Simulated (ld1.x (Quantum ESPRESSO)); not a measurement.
## What the settings do to the TM potential of astatine

Base potential:

* Element: At (Z = 85)
* Generator: ld1.x (Quantum ESPRESSO) 7.5
* Type: norm-conserving Troullier–Martins (Kleinman–Bylander form)
* Functional: PBE
* Relativity: fully relativistic
* Frozen core: [Xe] 4f14 5d10
* Valence charge: 7
* Reference configuration: 6s2 6p5
* Partial waves: 6s (bound): rc 1.65 bohr; 6p (bound): rc 1.90 bohr
* Local potential: the p channel
* Core correction: none

Open shells are filled in proportion to 2j + 1 (rel_dist='average').

All-electron outer shells of the reference configuration (PBE, scalar-relativistic, ld1.x):

| shell | level (eV) | outermost node (bohr) | outermost maximum (bohr) |
| --- | --- | --- | --- |
| 5p | -116.83 | 0.46 | 0.82 |
| 5d | -39.62 | 0.49 | 0.97 |
| 6s | -19.37 | 0.93 | 1.70 |
| 6p | -6.67 | 1.07 | 2.19 |

Cutoffs, loose and tight: the cutoffs (Ry, on a coarse ladder) from which the occupation-weighted sum of valence levels, in a spherical-Bessel basis at the reference potential, stays within 10 and 1 mRy of its value at 400 Ry. They do not see the model core or the augmentation charge, which bear on the density cutoff. Test errors are all-electron minus pseudo excitation energies from the reference, over the configurations 6s2 6p4; 6s2 6p3; 6s2 6p2; 6s1 6p5; 6s2 6p1; 6s1 6p6; 6s2 6p4.5. A dash means not determined; rows that change the core or the reference have their own tests.

A true bound ghost makes a file unfit for plane-wave use even where its test errors are small: the radial tests pick states by their node count and pass the ghost by.

| change | outcome | cutoff, loose | cutoff, tight | bound ghosts | largest test error (meV) |
| --- | --- | --- | --- | --- | --- |
| base | generated, misses its reference levels by 2.21 eV | 35 Ry | 70 Ry | none | +1137 |
| all radii scaled by about 0.81 (s 1.34, p 1.54 bohr) | generated, misses its reference levels by 2.55 eV | 140 Ry | 230 Ry | s | +4466 |
| all radii scaled by about 1.03 (s 1.70, p 1.96 bohr) | generated, misses its reference levels by 2.16 eV | 30 Ry | 60 Ry | none | +746 |
| all radii scaled by about 1.15 (s 1.90, p 2.18 bohr) | generated, misses its reference levels by 2.14 eV | 30 Ry | 55 Ry | none | +589 |

**Question.** What comes out with this change to the base: all radii scaled by about 0.91 (s 1.50, p 1.74 bohr)?

**Answer.** outcome: generated, misses its reference levels by 2.33 eV; cutoff, loose: 60 Ry; cutoff, tight: 120 Ry; bound ghosts: s; largest test error (meV): +2123.

**Question.** What comes out with this change to the base: all radii scaled by about 1.39 (s 2.30, p 2.64 bohr)?

**Answer.** outcome: generated, misses its reference levels by 2.14 eV; cutoff, loose: 25 Ry; cutoff, tight: 40 Ry; bound ghosts: none; largest test error (meV): +605.

**Question.** What comes out with this change to the base: all radii scaled by about 1.27 (s 2.10, p 2.42 bohr)?

**Answer.** outcome: generated, misses its reference levels by 2.15 eV; cutoff, loose: 30 Ry; cutoff, tight: 50 Ry; bound ghosts: none; largest test error (meV): +614.

Reading the sweep of the scale of all radii (base = 1) (base included, trends over the rows without a ghost): The loose cutoff falls from 35 Ry at 1 to 25 Ry at 1.39. A larger radius leaves more room for a smooth pseudo-wave, so fewer plane waves are needed; a smaller one forces it to follow the all-electron wave where it bends sharply. The median size of the test errors (rows with all tests solved) falls from 235.7 meV at 1 to 167.0 meV at 1.39. This runs against the usual rule that a larger radius transfers worse; these runs do not show why. Bound ghosts are found at 0.81, 0.91.

Cost: 7 timed runs behind this took 2.2 to 3.6 s of wall time each (median 2.3 s), on one thread (processor not recorded).
